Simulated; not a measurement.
Consider the redistribution: `S=CCB1C[SiH2]1` + `C=CS[SiH3]` → `C=CB1C[SiH2]1` + `[SiH3]SCC=S`.

Isolated molecules relaxed with PBE0-D4/def2-TZVP; ΔE leaves out vibrations. CCSD(T)/CBS adds triple-zeta CCSD(T) − MP2 to the extrapolated MP2 energy (def2 sets, frozen cores). DFT in def2-TZVPP. One conformer a species, not always the lowest.

Q: Is it downhill or uphill in electronic energy at CCSD(T)/CBS, and by how much? (Estimate.)

A: Computed: Downhill: ΔE = -0.09 eV.

Q: What do these levels give: ωB97X-V, B2PLYP, SCS-MP2/def2-TZVPP, MP2/def2-QZVPP, SCS-MP2/def2-QZVPP, HF/CBS(def2)? (An estimate is asked.)

A: the program gave: ωB97X-V -0.03, B2PLYP -0.05, SCS-MP2/def2-TZVPP -0.09, MP2/def2-QZVPP -0.10, SCS-MP2/def2-QZVPP -0.09, HF/CBS(def2) -0.02 eV.

Largest T1 diagnostic among the species: 0.016.

In def2-TZVPP, CCSD(T) changes the Hartree–Fock value by −0.06 eV (the triples alone add −0.02 eV) and MP2 changes it by −0.07 eV. The D4 term adds −0.07 eV with B3LYP and −0.04 eV with PBE0; it sums over pairs of atoms, weighted by their polarisabilities, and B3LYP, whose exchange is more repulsive, gets the larger term.

B3LYP here is the variant with VWN-RPA as its local correlation; programs differ in this.

Wall times of runs on species here (10 to 13 atoms): PBE0-D4/def2-TZVPP single point (4 runs), 2.9 to 4.2 s each; PBE0-D4/def2-TZVP vibrational analysis (2 runs), 3.6 to 4 min each. They ran on 2 to 4 threads of various Arm Neoverse and Intel Xeon processors (where recorded). Some hosts were shared, and the program was a development build.
